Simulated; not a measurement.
Hs14+, configuration [Rn] 5f8 (the NIST ground configuration). Method: Dirac Kohn-Sham, PBE, spin-unpolarised, spherical densities, finite nucleus; open shells fill j = l - 1/2 first; Fermi nuclear charge, rms radius 5.97 fm (estimated from 0.836 A^(1/3) + 0.57 fm); computed with a radial shooting solver on a logarithmic mesh with Libxc functionals.

Normalised radial functions P(r) = r R(r) (large component), r in bohr:

```
   r/bohr * 5d5/2 (the largest magnitude, 1.49, reaches the edge; | marks zero)
0.0008291                             *
 0.001106                             *
 0.001475                             *
 0.001967                             *
 0.002624                             *
   0.0035                             *
 0.004668                             *
 0.006225                             *
 0.008303                             *
  0.01107                             *
  0.01477                             |*
   0.0197                             | *
  0.02628                             |  *
  0.03505                             |     *
  0.04637                             |        *
  0.06185                             |          *
  0.08249                             |          *
     0.11                             |    *
   0.1467                        *    |
   0.1957              *              |
    0.261                *            |
   0.3482                             | *
   0.4643                             |                    *
   0.6193                             |                          *
    0.826                             |                  *
    1.102                             |       *
    1.469                             | *
     1.96                             *
    2.614                             *
    3.486                             *
```

5d5/2: eigenvalue -476.90 eV, 2 radial nodes at r = 0.128, 0.337 bohr, <r> = 0.630 bohr, 90 % of the charge inside 0.903 bohr.

The calculation behind this took 0.27 s of wall time on one thread (processor not recorded).
